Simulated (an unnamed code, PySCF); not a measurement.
Species: TeCl₂, charge 0, multiplicity 3. SMILES of the parent species: Cl[Te]Cl
Structure (B3LYP-D3(BJ)/def2-TZVP (unnamed code) minimum search):
```
Te
Cl 1 2.3240
Cl 1 2.6583 2 87.99
```
Charge 0, spin multiplicity 3.

Dipole moments at this geometry, in debye (magnitudes).

```csv
level,program,dipole (D)
HF/def2-TZVPD,PySCF,4.39
PBE/def2-TZVPD,unnamed code,3.30
r2SCAN/def2-TZVPD,unnamed code,3.56
B97M-V/def2-TZVPD,unnamed code,3.77
BHLYP/def2-TZVPD,unnamed code,4.10
TPSSh/def2-TZVPD,PySCF,3.56
r2SCANh/def2-TZVPD,unnamed code,3.72
LC-wPBE/def2-TZVPD,unnamed code,4.26
CCSD(T)/def2-SVPD,unnamed code,…
```

Q: Fill in the missing entries.

A: 
- CCSD(T)/def2-SVPD, dipole (D): 4.18
